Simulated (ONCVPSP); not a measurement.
**Building the ONCV potential for Zn (Z = 30) (LDA (Perdew-Zunger), scalar-relativistic).**

ONCVPSP 4.0.1 was run on this input:

```
# ATOM AND REFERENCE CONFIGURATION
# atsym  z   nc   nv     iexc    psfile
  Zn 30.00    3    5        3      upf
#
#   n    l    f
    1    0    2.00
    2    0    2.00
    2    1    6.00
    3    0    2.00
    3    1    6.00
    3    2   10.00
    4    0    1.00
    4    1    1.00
#
# PSEUDOPOTENTIAL AND OPTIMIZATION
# lmax
    3
#
#   l,   rc,      ep,       ncon, nbas, qcut
    0    1.35    0.00    3    7   11.60
    1    1.30    0.00    4    8    9.40
    2    1.15    0.00    3    8   14.80
    3    1.15    0.32    3    7   10.40
#
# LOCAL POTENTIAL
# lloc, lpopt,  rc(5),   dvloc0
    2    5    1.15    0.00
#
# VANDERBILT-KLEINMAN-BYLANDER PROJECTORs
# l, nproj, debl
    0    2    2.20
    1    2    2.40
    2    0    2.40
    3    2    2.60
#
# MODEL CORE CHARGE
# icmod, fcfact, rcfact
    3    5.25    1.05
#
# LOG DERIVATIVE ANALYSIS
# epsh1, epsh2, depsh
   -6.00    5.00    0.04
#
# OUTPUT GRID
# rlmax, drl
    6.00    0.01
#
# TEST CONFIGURATIONS
# ncnf
    4
# nvcnf
#   n    l    f
    5
    3    0    2.00
    3    1    6.00
    3    2   10.00
    4    0    2.00
    4    1    0.00
#
    5
    3    0    2.00
    3    1    6.00
    3    2   10.00
    4    0    1.00
    4    1    0.00
#
    5
    3    0    2.00
    3    1    6.00
    3    2   10.00
    4    0    0.00
    4    1    0.00
#
    5
    3    0    2.00
    3    1    6.00
    3    2    8.00
    4    0    0.00
    4    1    0.00
#
```

Command:

```bash
oncvpsp.x < Zn.dat > Zn.out
```

Resulting log (shortened: citation, most of the input echo, consistency checks and plot data are left out):

```
ONCVPSP  (Optimized Norm-Conservinng Vanderbilt PSeudopotential)
scalar-relativistic version 4.0.1

#   n    l    f        energy (Ha)
    1    0    2.00    -3.4946567E+02
    2    0    2.00    -4.2566296E+01
    2    1    6.00    -3.6954231E+01
    3    0    2.00    -4.8082432E+00
    3    1    6.00    -3.1413082E+00
    3    2   10.00    -4.6276933E-01
    4    0    1.00    -2.8096103E-01
    4    1    1.00    -8.2973027E-02

Reference configufation results
  iterations    36
  all-electron total energy (Ha)   -1.79312573D+03

Begin loop to  construct optimized pseudo wave functions
and semi-local pseudopoentials for all angular momenta

Calculating optimized projector #   1

 for l=   0

    Fraction of norm inside rc  0.982491
    Optimizing pswf for qcut=  11.59 a_B^-1,  ecut=  67.17 Ha
    Residual kinetic energy error=  7.07D-09 Ha

    Energy error per electron        Cutoff
         Ha          eV             Ha
         0.01000     0.27211       14.18
         0.00100     0.02721       34.40
         0.00010     0.00272       44.19
         0.00001     0.00027       51.51

Calculating optimized projector #   2

 for l=   0

    Fraction of norm inside rc  0.077786
    Optimizing pswf for qcut=  11.59 a_B^-1,  ecut=  67.17 Ha
    Residual kinetic energy error=  5.19D-09 Ha

    Energy error per electron        Cutoff
         Ha          eV             Ha
         0.01000     0.27211       10.29
         0.00100     0.02721       27.52
         0.00010     0.00272       40.35
         0.00001     0.00027       49.11

Calculating optimized projector #   1

 for l=   1

    Fraction of norm inside rc  0.958488
    Optimizing pswf for qcut=   9.39 a_B^-1,  ecut=  44.05 Ha
    Residual kinetic energy error=  6.75D-05 Ha

    Energy error per electron        Cutoff
         Ha          eV             Ha
         0.01000     0.27211       31.37
         0.00100     0.02721       37.60
         0.00010     0.00272       43.46
         0.00001     0.00027      111.24

Calculating optimized projector #   2

 for l=   1

    Fraction of norm inside rc  0.019799
    Optimizing pswf for qcut=   9.39 a_B^-1,  ecut=  44.05 Ha
    Residual kinetic energy error=  8.04D-06 Ha

    Energy error per electron        Cutoff
         Ha          eV             Ha
         0.01000     0.27211       20.66
         0.00100     0.02721       30.14
         0.00010     0.00272       37.52
         0.00001     0.00027       43.67

Calculating optimized projector #   1

 for l=   2

    Fraction of norm inside rc  0.758756
    Optimizing pswf for qcut=  14.78 a_B^-1,  ecut= 109.29 Ha
    Residual kinetic energy error=  4.31D-07 Ha

    Energy error per electron        Cutoff
         Ha          eV             Ha
         0.01000     0.27211       67.45
         0.00100     0.02721       80.24
         0.00010     0.00272       90.25
         0.00001     0.00027       98.43

   Wellstate for l =  3  n =  4
     eigenvalue =   0.3200
     asymptotic potential =   0.8200
     half-point radius =  9.2290

   Wellstate for l =  3  n =  5
     eigenvalue =   2.9200
     asymptotic potential =   3.4200
     half-point radius =  3.1679

Calculating optimized projector #   1

 for l=   3

    Fraction of norm inside rc  0.000071
    Optimizing pswf for qcut=  10.39 a_B^-1,  ecut=  53.96 Ha
    Residual kinetic energy error=  6.05D-09 Ha

    Energy error per electron        Cutoff
         Ha          eV             Ha
         0.01000     0.27211        0.88
         0.00100     0.02721        1.92
         0.00010     0.00272        5.83
         0.00001     0.00027       16.86

Calculating optimized projector #   2

 for l=   3

    Fraction of norm inside rc  0.044927
    Optimizing pswf for qcut=  10.39 a_B^-1,  ecut=  53.96 Ha
    Residual kinetic energy error=  1.89D-05 Ha

    Energy error per electron        Cutoff
         Ha          eV             Ha
         0.01000     0.27211       20.62
         0.00100     0.02721       35.47
         0.00010     0.00272       46.90
         0.00001     0.00027       57.48

Construct Vanderbilt / Kleinmman-Bylander projectors

B matrix Hermiticity error, ll=   0
   1   2    5.8351E-04

  Orthonormal projector coefficients -2.3151E+01  1.5731E+01

B matrix Hermiticity error, ll=   1
   1   2    2.2357E-04

  Orthonormal projector coefficients  1.0727E+01 -3.1817E+00

B matrix Hermiticity error, ll=   3
   1   2    1.0706E-06

  Orthonormal projector coefficients  2.0433E+01 -1.7950E+00

Model core correction analysis
  based on d2Exc/dn_idn_j

d2excae - all-electron derivatives

   -4.194262D-02   -3.940094D-02   -3.006901D-02   -2.286570D-03
   -8.176465D-04
   -3.940103D-02   -3.801824D-02   -2.950760D-02   -2.763567D-03
   -9.714354D-04
   -3.006938D-02   -2.950795D-02   -2.713710D-02   -6.988521D-03
   -2.928444D-03
   -2.286556D-03   -2.763483D-03   -6.986852D-03   -3.206511D-02
   -2.416708D-02
   -8.176549D-04   -9.714343D-04   -2.927850D-03   -2.416114D-02
   -2.946264D-02

d2excps - pseudofunction derivatives with no core correction

   -5.175046D-02   -4.160682D-02   -3.290787D-02   -3.083593D-03
   -9.725995D-04
   -4.160744D-02   -3.978993D-02   -3.305466D-02   -2.887854D-03
   -1.027954D-03
   -3.290838D-02   -3.305500D-02   -2.946967D-02   -7.049065D-03
   -2.996127D-03
   -3.083801D-03   -2.887773D-03   -7.047396D-03   -3.211677D-02
   -2.417338D-02
   -9.726302D-04   -1.027955D-03   -2.995534D-03   -2.416745D-02
   -2.946442D-02

rms 2nd derivative error    2.507311E-03

rmatch, rhocmatch    0.3424   80.5381

Teter function model core charge with specified parameters

d2excps - pseudofunction derivatives with core correction

   -4.369544D-02   -3.928474D-02   -3.186650D-02   -2.554542D-03
   -8.996181D-04
   -3.928480D-02   -3.887593D-02   -3.257556D-02   -2.738740D-03
   -9.998140D-04
   -3.186680D-02   -3.257589D-02   -2.919601D-02   -6.983334D-03
   -2.981592D-03
   -2.554536D-03   -2.738654D-03   -6.981665D-03   -3.208196D-02
   -2.416869D-02
   -8.996284D-04   -9.998134D-04   -2.980999D-03   -2.416275D-02
   -2.946355D-02

rms 2nd derivative error    1.158038E-03

Pseudoatom total energy -222.912945

Diagnostic tests using Vanderbilt-Kleinman-Bylander pseudopotentials
  1 or more projectors used as specified by nproj input data

   l    rcore       rmatch      e in        delta e   norm test  slope test

   0   1.3552902   1.3964398  -4.8082432   0.0000102   1.0000515   1.0000175
   0   1.3552902   1.3964398  -0.2809610   0.0000046   1.0000400   1.0000268

   1   1.3075082   1.3472070  -3.1413082  -0.0000026   1.0002765   1.0002710
   1   1.3075082   1.3472070  -0.0829730   0.0000038   1.0000531   1.0000464

   2   1.1531527   1.1881649  -0.4627693  -0.0000087   0.9999953   1.0000068

   3   1.1531527   1.1881649   0.3200000   0.0000016   1.0000685   1.0000685
   3   1.1531527   1.1881649   2.9200000   0.0001282   1.0001367   1.0001367

 Testing for bound ghosts
   n   l    E NL Schr. Eq   E Basis Diag.   E Cutoff

       0                      -17.836821    103.98  WARNING - GHOST(-)
   1   0       -4.808233       -4.808195    103.98
   2   0       -0.280956       -0.201624    103.98

   2   1       -3.141311       -3.141306    178.09
   3   1       -0.082969        0.137314    178.09

 Testing for highly-localized positive-energy ghosts
       l    <radius>/rc     E Basis Diag.   E Cutoff

Test configuration 0

   n   l     f        eae           eps        diff
   1   0  2.0000 -349.46566940
   2   0  2.0000  -42.56629607
   2   1  6.0000  -36.95423122
   3   0  2.0000   -4.80824318   -4.80823297    1.02D-05
   3   1  6.0000   -3.14130821   -3.14131076   -2.55D-06
   3   2 10.0000   -0.46276933   -0.46277805   -8.72D-06
   4   0  1.0000   -0.28096103   -0.28095646    4.57D-06
   4   1  1.0000   -0.08297303   -0.08296927    3.75D-06

    Total energies and differences
      AE_ref= -1.79312573D+03  AE_tst= -1.79312573D+03  dif=  0.00D+00
      PS_ref= -2.22912945D+02  PS_tst= -2.22912945D+02  dif=  1.14D-13
      PSP excitation error= -1.14D-13

Test configuration 1

   n   l     f        eae           eps        diff
   1   0  2.0000 -349.38420129
   2   0  2.0000  -42.48891622
   2   1  6.0000  -36.87660621
   3   0  2.0000   -4.72687303   -4.72661633    2.57D-04
   3   1  6.0000   -3.05977572   -3.05971828    5.74D-05
   3   2 10.0000   -0.38300270   -0.38287964    1.23D-04
   4   0  2.0000   -0.22878915   -0.22880606   -1.69D-05

    Total energies and differences
      AE_ref= -1.79312573D+03  AE_tst= -1.79331623D+03  dif= -1.91D-01
      PS_ref= -2.22912945D+02  PS_tst= -2.23103475D+02  dif= -1.91D-01
      PSP excitation error=  2.56D-05

Test configuration 2

   n   l     f        eae           eps        diff
   1   0  2.0000 -349.74402652
   2   0  2.0000  -42.84132821
   2   1  6.0000  -37.22966024
   3   0  2.0000   -5.08523716   -5.08485265    3.85D-04
   3   1  6.0000   -3.41855736   -3.41840645    1.51D-04
   3   2 10.0000   -0.73933420   -0.73936688   -3.27D-05
   4   0  1.0000   -0.52726303   -0.52722506    3.80D-05

    Total energies and differences
      AE_ref= -1.79312573D+03  AE_tst= -1.79294174D+03  dif=  1.84D-01
      PS_ref= -2.22912945D+02  PS_tst= -2.22728951D+02  dif=  1.84D-01
      PSP excitation error= -1.32D-05

Test configuration 3

   n   l     f        eae           eps        diff
   1   0  2.0000 -350.16032872
   2   0  2.0000  -43.24596097
   2   1  6.0000  -37.63530010
   3   0  2.0000   -5.49769255   -5.49744925    2.43D-04
   3   1  6.0000   -3.83137388   -3.83123887    1.35D-04
   3   2 10.0000   -1.14739404   -1.14776675   -3.73D-04

    Total energies and differences
      AE_ref= -1.79312573D+03  AE_tst= -1.79225201D+03  dif=  8.74D-01
      PS_ref= -2.22912945D+02  PS_tst= -2.22039245D+02  dif=  8.74D-01
      PSP excitation error=  1.80D-05

Test configuration 4

psatom: WARNING lschvkbb convergence error n,l,iter=   3   1   3
ea(ii),et,emin,emax -8.296927E-02 -9.126620E-02 -9.126620E-02 -9.126620E-02
run_config: WARNING for fully non-local PS atom, stg. 1
 WARNING no output for configuration 5
```

Note: ghosts flagged at negative energy: s at -485.4 eV; no localised positive-energy state flagged. A true bound ghost makes a file unfit for plane-wave use.

The run took about 5.3 s on one core of a shared server CPU.
